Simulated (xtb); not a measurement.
C$_{4}$H$_{11}$Ge (SMILES CC(C)[CH2][GeH2]), doublet, at a GFN2-xTB geometry, atoms displaced at random by about 0.06 Å a coordinate; GFN2-xTB in xtb.

This input is right and runs as meant.

Here is a job for xtb.
```
$ xtb mol.xyz --gfn 2 --chrg 0 --uhf 1 --ohess --json

# file mol.xyz
16

C     -2.22974358    -0.94257914     1.74106512
C     -1.14999737    -0.68061514     0.63338870
C     -1.93793639    -0.53001133    -0.76965925
C     -0.15347135     0.29712480     0.74429631
Ge     1.14157970     0.51525887    -0.60161342
H     -2.95609545    -1.64816129     1.56353549
H     -2.73757701     0.15269425     1.83354196
H     -1.48191673    -0.90558842     2.66822087
H     -0.70731891    -1.71593292     0.47522606
H     -2.36732503     0.32861565    -0.79411132
H     -1.25674466    -0.47911793    -1.58537882
H     -2.58569529    -1.25495477    -0.95734931
H      0.34437923     0.23898625     1.74986388
H     -0.58119888     1.40502016     0.90684247
H      2.51649055     1.21508844     0.17666674
H      1.92304284    -0.96683400    -0.60719866
```

It converges to -16.04796 Eh.

Edit:
```diff
-$ xtb mol.xyz --gfn 2 --chrg 0 --uhf 1 --ohess --json
+$ xtb mol.xyz --gfn 2 --chrg 0 --uhf 1 --ohess --solvent --json
```

Problem. Predict the outcome of the edited job.

Solution. An option is misspelt. The program ignores the option; the run is otherwise unchanged.

Edit:
```diff
-$ xtb mol.xyz --gfn 2 --chrg 0 --uhf 1 --ohess --json
+$ xtb mol.xyz --gfn 2 --chrg 0 --uhf 1 --hess --json
```

Problem. What happens when this is run?

Solution. --hess was run on a geometry that wasn't optimised. The run ends without an error, but with the wrong result: -15.96175 Eh against -16.04796 Eh for the correct input (54.10 kcal/mol). Signs: gap 5.05 eV in place of 5.60 eV; gradient norm 0.322 Eh/bohr in place of 0.000 Eh/bohr.

Edit:
```diff
-$ xtb mol.xyz --gfn 2 --chrg 0 --uhf 1 --ohess --json
+$ xtb mol.xyz --gfn 3 --chrg 0 --uhf 1 --ohess --json
```

Problem. What does the program do after this edit?

Solution. --gfn 3 names no method. The program accepts it and gives the same energy as the correct input, -16.04796 Eh, so here the slip does no harm.
